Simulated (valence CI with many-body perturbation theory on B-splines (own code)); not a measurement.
Cn81+: calculated level list

Calculated by relativistic CI+MBPT: three valence electrons over a frozen Dirac-Fock core [Ar] 3d10, radial functions for each j: 11 s, 11 p, 10 d, 8 f, 5 g, 2 h, with the one-electron correlation potential Σ1 (screened to all orders), the two-electron term Σ2, the three-electron term Σ3, Breit, model QED; selected single and double excitations, second order for the rest, scaled by the run's own slope (own B-spline code, finite nucleus).

The last digits are not significant, and no measured levels were compared; by estimate large intervals hold to a few tenths of a per cent, small ones and those within an open d or f shell to about a per cent. The list stops below the first excitations out of the core. The start configuration was taken from a lighter ion of the sequence.

Levels 46 to 90 of 140, with energies above the lowest level, (4s^2 4p1/2) J=1/2. "Leading %" is the weight of the configuration and term that name the level; weights of strongly mixed levels are sums over their largest components and can fall short, so below about 35 % the name and the second component can differ from the true leading terms, or belong to a minority configuration. In the jj column 3d3/2^4 stands for four electrons in 3d with j = 3/2. Lifetimes count E1, E2, E3, M1 and M2 decay at the calculated energies, and are blank where another channel may lead or the interval is too uncertain; long ones can be off by a factor of two.

```tsv
No.	Configuration	Term	J	E (eV)	Leading %	Second component	g	Lifetime	Leading jj
46	4s 4p 4d	4F°	9/2	2575.5	100		1.319	150 ps	4s 4p3/2 4d5/2 (100 %)
47	4s 4p 4d	2D°	5/2	2595.2	45	40 % 4s 4p 4d 4P°	1.348	132 fs	4s 4p3/2 4d5/2 (100 %)
48	4s 4p 4d	2F°	7/2	2603.7	49	38 % 4s 4p 4d 4D°	1.249	178 fs	4s 4p3/2 4d5/2 (99 %)
49	4s 4p 4d	2D°	3/2	2606.6	46	35 % 4s 4p 4d 2P°	1.121	160 fs	4s 4p3/2 4d5/2 (98 %)
50	4s 4p 4d	2F°	7/2	2617.2	63	28 % 4s 4p 4d 4D°	1.218	30.5 fs	4s 4p3/2 4d5/2 (100 %)
51	4s 4p 4d	2P°	1/2	2625.7	82	9 % 4s 4p 4d 4D°	0.748	274 fs	4s 4p3/2 4d5/2 (99 %)
52	4p2 4d	2F	5/2	2626.7	47	40 % 4p2 4d 4F	0.951	52.6 fs	4p1/2 4p3/2 4d3/2 (97 %)
53	4p2 4d	4F	3/2	2631.1	42	25 % 4p2 4d 4D	0.889	38.6 fs	4p1/2 4p3/2 4d3/2 (100 %)
54	4p2 4d	4D	1/2	2631.8	80	16 % 4p2 4d 2P	0.170	38.0 fs	4p1/2 4p3/2 4d3/2 (100 %)
55	4s 4p 4d	2P°	3/2	2632.3	72	11 % 4s 4p 4d 4P°	1.304	29.5 fs	4s 4p3/2 4d5/2 (100 %)
56	4s 4p 4d	2D°	5/2	2637.6	60	23 % 4s 4p 4d 2F°	1.113	29.6 fs	4s 4p3/2 4d5/2 (98 %)
57	4p2 4d	2G	7/2	2638.7	57	25 % 4p2 4d 2F	1.003	39.3 fs	4p1/2 4p3/2 4d3/2 (99 %)
58	4p2 4d	2D	3/2	2661.9	41	27 % 4p2 4d 2P	1.152	16.4 fs	4p1/2 4p3/2 4d3/2 (97 %)
59	4p2 4d	2D	5/2	2663.3	37	18 % 4p2 4d 2F	1.129	17.6 fs	4p1/2 4p3/2 4d3/2 (96 %)
60	4p2 4d	2P	1/2	2664.9	38	33 % 4p2 4d 4P	1.680	18.9 fs	4p1/2 4p3/2 4d3/2 (95 %)
61	4s 4d2	4F	3/2	2727.9	71	23 % 4s 4d2 2D	0.528	15.1 fs	4s 4d3/2^2 (97 %)
62	4s 4d2	4F	5/2	2740.3	36	27 % 4s 4d2 2F	1.041	13.1 fs	4s 4d3/2^2 (94 %)
63	4s 4d2	4P	1/2	2752.4	47	34 % 4s 4d2 2S	2.090	13.9 fs	4s 4d3/2^2 (95 %)
64	4p2 4d	4D	7/2	2802.9	49	34 % 4p2 4d 4F	1.300	41.0 fs	4p1/2 4p3/2 4d5/2 (99 %)
65	4p2 4d	2G	9/2	2808.1	63	32 % 4p2 4d 4F	1.168	63.4 fs	4p1/2 4p3/2 4d5/2 (95 %)
66	4p2 4d	2P	3/2	2814.5	50	22 % 4p2 4d 4P	1.317	43.6 fs	4p1/2 4p3/2 4d5/2 (98 %)
67	4p2 4d	2D	5/2	2816.7	39	28 % 4p2 4d 2F	1.095	46.2 fs	4p1/2 4p3/2 4d5/2 (96 %)
68	4p2 4d	4P	5/2	2832.1	45	27 % 4p2 4d 2D	1.290	39.2 fs	4p1/2 4p3/2 4d5/2 (98 %)
69	4p2 4d	2F	7/2	2833.1	64	18 % 4p2 4d 4F	1.130	50.8 fs	4p1/2 4p3/2 4d5/2 (94 %)
70	4p2 4d	2D	3/2	2840.0	59	18 % 4p2 4d 2P	0.929	42.7 fs	4p1/2 4p3/2 4d5/2 (96 %)
71	4p2 4d	2P	1/2	2840.2	52	38 % 4p2 4d 2S	1.218	54.5 fs	4p1/2 4p3/2 4d5/2 (96 %)
72	4s 4d2	4F	7/2	2887.7	37	18 % 4s 4p 4f 4F	1.125	59.1 fs	4s 4p3/2 4f5/2 (51 %)
73	4s 4d2	4F	5/2	2891.4	28	25 % 4s 4p 4f 4F	1.088	56.2 fs	4s 4d3/2 4d5/2 (51 %)
74	4s 4d2	2G	9/2	2893.3	32	26 % 4s 4p 4f 4G	1.141	50.5 fs	4s 4p3/2 4f5/2 (55 %)
75	4s 4d2	4P	3/2	2899.3	37	24 % 4s 4p 4f 4D	1.139	53.9 fs	4s 4d3/2 4d5/2 (52 %)
76	4s 4d2	4P	3/2	2905.9	49	31 % 4s 4p 4f 4D	1.318	51.3 fs	4s 4d3/2 4d5/2 (52 %)
77	4s 4p 4f	4D	1/2	2906.5	100		-0.008	565 fs	4s 4p3/2 4f5/2 (100 %)
78	4s 4d2	2G	7/2	2906.7	36	20 % 4s 4d2 2F	0.986	27.3 fs	4s 4d3/2 4d5/2 (67 %)
79	4s 4p 4f	4F	5/2	2907.1	23	21 % 4s 4d2 4P	1.155	49.7 fs	4s 4d3/2 4d5/2 (51 %)
80	4s 4d2	4F	7/2	2908.7	34	24 % 4s 4p 4f 4F	1.138	48.4 fs	4s 4p3/2 4f5/2 (52 %)
81	4s 4d2	2F	5/2	2914.9	44	14 % 4s 4d2 4P	1.030	25.8 fs	4s 4d3/2 4d5/2 (72 %)
82	4p 4d2	4G°	5/2	2916.2	50	37 % 4p 4d2 2F°	0.748	98.5 fs	4p1/2 4d3/2^2 (100 %)
83	4s 4d2	2P	3/2	2922.2	40	20 % 4s 4d2 2D	1.071	26.8 fs	4s 4d3/2 4d5/2 (78 %)
84	4s 4d2	2G	9/2	2925.8	37	23 % 4s 4p 4f 4G	1.173	45.0 fs	4s 4d3/2 4d5/2 (50 %)
85	4s 4d2	2P	1/2	2928.0	65	30 % 4s 4d2 4P	1.279	22.8 fs	4s 4d3/2 4d5/2 (94 %)
86	4s 4p 4f	2F	5/2	2930.8	49	14 % 4s 4p 4f 4D	0.941	27.7 fs	4s 4p3/2 4f5/2 (75 %)
87	4s 4p 4f	2D	3/2	2937.5	62	17 % 4s 4p 4f 4F	0.774	26.6 fs	4s 4p3/2 4f5/2 (88 %)
88	4s 4p 4f	2G	7/2	2944.8	39	22 % 4s 4d2 2G	0.955	30.0 fs	4s 4p3/2 4f5/2 (62 %)
89	4p 4d2	2P°	1/2	2949.1	50	36 % 4p 4d2 4D°	0.642	33.1 fs	4p1/2 4d3/2^2 (100 %)
90	4s 4p 4f	4G	11/2	2952.5	100		1.259	1.23 ps	4s 4p3/2 4f7/2 (100 %)
```

Where two levels of one J and parity lie close, their mixing, g and order are uncertain.

Time and hardware: the calculation behind this took 88 s of wall time on one thread of Arm Neoverse V2. The host was shared with other jobs.
